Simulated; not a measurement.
Compare A (`O=CBO[SiH3]`) with its isomer B (`[SiH3]B1OCO1`).

Gas-phase electronic energies from the program, PBE0-D4/def2-TZVP geometries. CBS: MP2 limit from def2 TZ/QZ plus the TZ coupled-cluster correction, frozen cores. DFT in def2-TZVPP. B3LYP here is the variant with VWN-RPA as its local correlation; programs differ in this. Each species was taken in one conformer, which may not be the lowest.

A:

```xyz
10

O     1.248    1.072   -0.501
C     1.666   -0.057   -0.357
B     0.638   -1.209    0.113
O    -0.624   -0.832    0.314
Si   -1.444    0.627    0.188
H     2.741   -0.261   -0.554
H     0.965   -2.350    0.281
H    -1.438    1.121   -1.206
H    -0.917    1.617    1.154
H    -2.834    0.274    0.569
```

B:

```xyz
10

Si    0.063   -0.198    1.914
B     0.005    0.023   -0.088
O    -0.927    0.634   -0.914
C    -0.062    0.206   -1.961
O     0.873   -0.408   -1.081
H    -0.610   -1.469    2.296
H     1.470   -0.246    2.390
H    -0.641    0.929    2.580
H     0.372    1.044   -2.510
H    -0.542   -0.516   -2.626
```

Q: Which isomer does CCSD(T)/CBS put lower? Give the gap. (An estimate is asked.)

A: The calculation gave: A, by 6.8 kcal/mol.

Q: Give E(B) − E(A) in kcal/mol with ωB97M-V, B3LYP-D4, CCSD/def2-TZVPP, CCSD(T)/def2-TZVPP, PBE-D4, B3LYP, MP2/def2-TZVPP. (Estimate.)

A: the program gave: ωB97M-V 6.4, B3LYP-D4 8.8, CCSD/def2-TZVPP 6.5, CCSD(T)/def2-TZVPP 6.1, PBE-D4 1.0, B3LYP 8.1, MP2/def2-TZVPP 6.8. None reverses the order clearly.

Largest T1 diagnostic: 0.015.

In def2-TZVPP, CCSD(T) changes the Hartree–Fock value by −6.3 kcal/mol (the triples alone add −0.4 kcal/mol) and MP2 changes it by −5.6 kcal/mol. The D4 term adds +0.8 kcal/mol with B3LYP and +0.4 kcal/mol with PBE0; it sums over pairs of atoms, weighted by their polarisabilities, and B3LYP, whose exchange is more repulsive, gets the larger term.

Wall-clock times of runs on species here (10 atoms): PBE-D4/def2-TZVPP single point (2 runs), 1.6 to 2.2 s each; PBE0-D4/def2-TZVPP single point (2 runs), 1.8 to 2.2 s each; wB97M-V/def2-TZVPP single point (2 runs), 7 to 9.5 s each; B97M-V/def2-TZVPP single point, 8.5 s; CCSD(T)/def2-TZVPP single point (2 runs), 72 s to 1.7 min each; PBE0-D4/def2-TZVP vibrational analysis, 1.9 min. They ran on 4 threads of Arm Neoverse V2 (where recorded). Some hosts were shared, and the program was a development build.
